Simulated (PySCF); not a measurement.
Isomers of C8H7P.

All values: CAM-B3LYP/def2-SVPD (PySCF) at GFN2-xTB geometries, gas phase, one conformer each. Core orbitals are frozen in the response; Δα² is half the sum of the squared differences of the principal polarisabilities.

(1) Rank by mean static polarisability, highest first.
A. `Cc1ccc(C#P)cc1`
B. `[P:1]#[C:2][CH2:3][c:4]1[cH:5][cH:6][cH:7][cH:8][cH:9]1` with C2–C3–C4–C5 -89°
C. `[CH:1]#[C:2][CH2:3][P:4]([C:5]#[CH:6])[C:7]#[C:8][CH3:9]` with C2–C3–P4–C5 170°
D. `[CH:1]1=[CH:2][P:3]1[c:4]1[cH:5][cH:6][cH:7][cH:8][cH:9]1` with C2–P3–C4–C5 39°

(2) Rank by polarisability anisotropy Δα, highest first.
A. `c1cc(ccc1C#P)C`
B. `[CH:1]#[C:2][CH2:3][P:4]([C:5]#[CH:6])[C:7]#[C:8][CH3:9]` with C2–C3–P4–C5 170°
C. `[CH:1]1=[CH:2][P:3]1[c:4]1[cH:5][cH:6][cH:7][cH:8][cH:9]1` with C2–P3–C4–C5 39°
D. `[P:1]#[C:2][CH2:3][c:4]1[cH:5][cH:6][cH:7][cH:8][cH:9]1` with C2–C3–C4–C5 -89°
E. `c1ccc2[pH]ccc2c1`

(3) Rank by HOMO–LUMO gap, highest first.
A. `[CH:1]1=[CH:2][P:3]1[c:4]1[cH:5][cH:6][cH:7][cH:8][cH:9]1` with C2–P3–C4–C5 39°
B. `[P:1]#[C:2][CH2:3][c:4]1[cH:5][cH:6][cH:7][cH:8][cH:9]1` with C2–C3–C4–C5 -89°
C. `[pH]1c2ccccc2cc1`
D. `CC1=CC=C(C#P)C=C1`
E. `[CH:1]#[C:2][CH2:3][P:4]([C:5]#[CH:6])[C:7]#[C:8][CH3:9]` with C2–C3–P4–C5 170°

Results:

(1) A (18.89 Å³), C (17.28 Å³), B (16.83 Å³), D (16.46 Å³).

(2) A (18.34 Å³), E (11.02 Å³), C (9.01 Å³), B (8.37 Å³), D (6.82 Å³).

(3) E (8.66 eV), A (8.40 eV), B (8.28 eV), C (7.62 eV), D (6.80 eV).

All values together:

```
          SMILES  μ (D)  HOMO (eV)  LUMO (eV)  α (Å³)  Δα (Å³)
    P#CCc1ccccc1   1.30      -8.28       0.01   16.83     6.82
  Cc1ccc(C#P)cc1   2.33      -7.58      -0.78   18.89    18.34
c1ccc2[pH]ccc2c1   0.94      -7.74      -0.12   16.73    11.02
  C1=CP1c1ccccc1   1.44      -8.09       0.32   16.46     9.01
  C#CCP(C#C)C#CC   1.76      -8.09       0.57   17.28     8.37
```

Conformers: `[P:1]#[C:2][CH2:3][c:4]1[cH:5][cH:6][cH:7][cH:8][cH:9]1` with C2–C3–C4–C5 -89°; `[CH:1]1=[CH:2][P:3]1[c:4]1[cH:5][cH:6][cH:7][cH:8][cH:9]1` with C2–P3–C4–C5 39°; `[CH:1]#[C:2][CH2:3][P:4]([C:5]#[CH:6])[C:7]#[C:8][CH3:9]` with C2–C3–P4–C5 170°.

Cost: 5 timed runs behind this (TDDFT CAM-B3LYP/def2-SVPD; inputs of 16 atoms) took 57 s to 2.4 min of wall time each (median 86 s), on one thread of Arm Neoverse V1 or Arm Neoverse V2 (where recorded). Some hosts were shared with other jobs, which can slow a run.
